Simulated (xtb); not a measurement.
BaCl (SMILES [Cl][Ba]), doublet, at a GFN2-xTB geometry (such geometries of metal compounds can be far from the true shape) (the spin is typed, not shown lowest).

The xtb input:
```
$ xtb mol.xyz --gfn 1 --uhf 1 --alpb methanol --json

# file mol.xyz
2

Ba    -0.00000000    -0.00000000    -0.58554041
Cl     0.00000000     0.00000000     1.92883900
```

Problem. What does this run give for the dipole moment, Mulliken partial charges in atom order, total energy?

Solution. 
The dipole moment comes out as 10.47 D and the Mulliken partial charges in atom order are Ba1 0.70, Cl2 -0.70. The total energy comes out as -4.8603 Eh.
